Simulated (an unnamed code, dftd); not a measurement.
Species: C3H2ClF, charge 0, singlet. C3H2ClF (SMILES C(=C)=C(Cl)F).
B3LYP-D3(BJ)/def2-TZVP minimum from the unnamed code:
```xyz
7

C     -2.4583    -0.2655     0.0216
C     -1.1597    -0.2967    -0.0065
C      0.1362    -0.3084    -0.0326
F      0.8567    -1.4336    -0.1559
Cl     1.1313     1.0961     0.0847
H     -3.0433    -0.1638    -0.8872
H     -3.0078    -0.3429     0.9547
```

Wanted: enthalpy of formation at 298 K (by atomisation, with harmonic B3LYP-D3(BJ) thermal terms and the atoms' measured values of the G2/97 table; no spin-orbit terms), in kJ/mol. UHF or UKS for unpaired electrons; spin-orbit terms are left out. Cores are frozen in correlated methods. Rows without X2C or -DK are non-relativistic. CBS(X,Y): correlation extrapolated as X^-3, Hartree-Fock from the larger set. A bracket is a step between two methods taken in the basis named. Functionals run without relativity, which enters their misses. Double hybrids freeze cores in their MP2 part. '+ core + X2C': CCSD(T) terms for core correlation (cc-pwCVTZ, 1s frozen past Ne) and scalar relativity (cc-pVTZ-DK). For partners of very few electrons the exact lower level stands in for a higher one. The restricted determinant of C3H2ClF (C=C=C(F)Cl, singlet) is unstable towards broken spin symmetry in at least one set run.

```tsv
level	program	enthalpy of formation at 298 K (kJ/mol)	difference against the last row
HF/cc-pV(Q+d)Z	unnamed code	887.7	891.1
PBE/def2-TZVPD	unnamed code	-143.4	-140.0
r2SCAN-D4/def2-TZVPD	unnamed code + dftd4	-31.6	-28.2
PBE0-D4/def2-TZVPD	unnamed code + dftd4	-49.3	-45.9
CAM-B3LYP/def2-TZVPD	unnamed code	5.8	9.2
wB97M-V/def2-TZVPD	unnamed code	-10.3	-6.9
B2PLYP-D4/def2-TZVPD	unnamed code + dftd4	20.5	23.9
B2GP-PLYP/def2-TZVPD	unnamed code	41.0	44.4
MP2/cc-pV(D+d)Z	unnamed code	166.6	170.0
CCSD(T)/cc-pV(D+d)Z	unnamed code	261.1	264.5
CCSD(T)/CBS(cc-pV(T+d)Z,cc-pV(Q+d)Z) + core + X2C	unnamed code	0.6	4.0
CCSDT(Q)/cc-pV(D+d)Z	unnamed code	257.1	260.5
CCSD(T)/CBS(cc-pV(T+d)Z,cc-pV(Q+d)Z) + [CCSDT(Q) - CCSD(T)]/cc-pV(D+d)Z + core + X2C	unnamed code	-3.4	0.0
```
